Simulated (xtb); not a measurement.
Molecule: BeHSBr (charge 0, singlet). SMILES: [Br][Be][SH]

Atoms: Be1, Br2, S3, H4. Bonds: Be1-Br2, Be1-S3, S3-H4.

Optimised bond lengths (Å) and angles (degrees) at several levels: GFN-FF with xtb; GFN1-xTB with xtb; GFN2-xTB with xtb.

```
coordinate  GFN-FF  GFN1-xTB  GFN2-xTB
----------  ------  --------  --------
Be1-Br2      2.183     2.050     1.947
Be1-S3       2.038     1.919     1.908
S3-H4        1.336     1.315     1.318
Br2-Be1-S3   174.1     174.1     175.3
Be1-S3-H4    101.9      99.4     103.3
```
